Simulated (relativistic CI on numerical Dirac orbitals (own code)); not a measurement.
## Ac LXXXVII: what numerical and physical settings do to a radial Dirac CI calculation

Reference input:

```
atom Ac  Z=89  charge=86  electrons=3
nucleus A=227  rms_radius_fm=5.6697
hamiltonian dirac-coulomb  breit=on  qed=on  c_scale=1
orbitals kli  potential=per-configuration
slater_scale 1
correlation none
mixing on
grid step=0.0125 r_max=2
scf mixing=0.4 start=green max_iterations=150 tolerance=2e-08 node_fill=0.05
configurations
  [He] 2s
  [He] 2p
  [He] 3s
  [He] 3p
  [He] 3d
end
```

Computed lowest total energy -10006.60289 Ha, first excitation 2170715.7 cm⁻¹, 34 SCF steps. Runs with settings changed; * marks those that are bad on purpose:

```csv
Changed,Outcome,Lowest level,ΔE (Ha),First excitation (cm⁻¹),SCF steps,Message
"grid step 0.02, Breit term off",converged,2s ²S1/2,-11.9,1907056.4,34,
"Breit term off, Slater scale 0.6, iteration limit 20",converged,2s ²S1/2,-11.9,1907055.2,34,
end of the grid at 1.0 bohr,converged,2s ²S1/2,1.82e-12,2170715.7,34,
"QED terms off, SCF tolerance 1e-10, grid step 0.006",converged,2s ²S1/2,-18.8,2456839.6,40,
nuclear radius 56.6974 fm *,converged,2p ²P°1/2,279,2347911.5,34,
iteration limit 6 *,not converged,,,,6,SCF of 1s2 2s did not converge
```
